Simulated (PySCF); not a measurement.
Mean polarisability (bohr³) of eight silicon and germanium compounds: PBE beside HF, computed with PySCF for isolated molecules in the bases named; differences from unrounded values. The eight are the first of their class met in an unordered collection, after screening for sound electronic states; none was chosen by its value. Each molecule has one DFT geometry for both levels.

```json
[
 {"molecule": "silene (CH₄Si), SMILES C=[SiH2]", "basis": "def2-TZVPD", "HF": "47.1", "PBE": "___", "difference": "___"},
 {"molecule": "C₃H₈GeO, SMILES C/C=C/[O][GeH3]", "basis": "def2-TZVP", "HF": "69.0", "PBE": "77.1", "difference": "8.1"},
 {"molecule": "Si(H)(PH2)3 (H7P3Si), SMILES P[SiH](P)P", "basis": "def2-TZVP", "HF": "104.1", "PBE": "112.7", "difference": "8.6"},
 {"molecule": "C₅H₈Si, SMILES C(#C)[C@H]1[C@H](C1)[SiH3]", "basis": "def2-TZVP", "HF": "76.6", "PBE": "___", "difference": "___"},
 {"molecule": "CH₇FO₂Si₂, SMILES O[SiH2][C@@H](O)[SiH2]F", "basis": "def2-TZVP", "HF": "62.2", "PBE": "72.0", "difference": "9.8"},
 {"molecule": "CH₅BrO₂Si, SMILES C[Si](O)(O)Br", "basis": "def2-TZVP", "HF": "56.3", "PBE": "___", "difference": "___"},
 {"molecule": "SiFClBr2, SMILES Cl[Si](Br)(F)Br", "basis": "def2-TZVP", "HF": "66.4", "PBE": "74.2", "difference": "7.8"},
 {"molecule": "C₃H₇NSi, SMILES C=C=CN[SiH3]", "basis": "def2-TZVP", "HF": "69.4", "PBE": "75.4", "difference": "6.0"}
]
```

Problem. What belongs in the gaps? (The exact figures need the calculation; the answer reports its results.)

Solution. 
- CH₅BrO₂Si, SMILES C[Si](O)(O)Br, PBE: 64.1
- CH₅BrO₂Si, SMILES C[Si](O)(O)Br, difference: 7.8
- silene (CH₄Si), SMILES C=[SiH2], PBE: 48.3
- silene (CH₄Si), SMILES C=[SiH2], difference: 1.2
- C₅H₈Si, SMILES C(#C)[C@H]1[C@H](C1)[SiH3], PBE: 83.4
- C₅H₈Si, SMILES C(#C)[C@H]1[C@H](C1)[SiH3], difference: 6.8

PBE lies below HF in 0 and above it in 8 of the eight; the mean signed difference is 7.0 and the largest 9.8 bohr³.
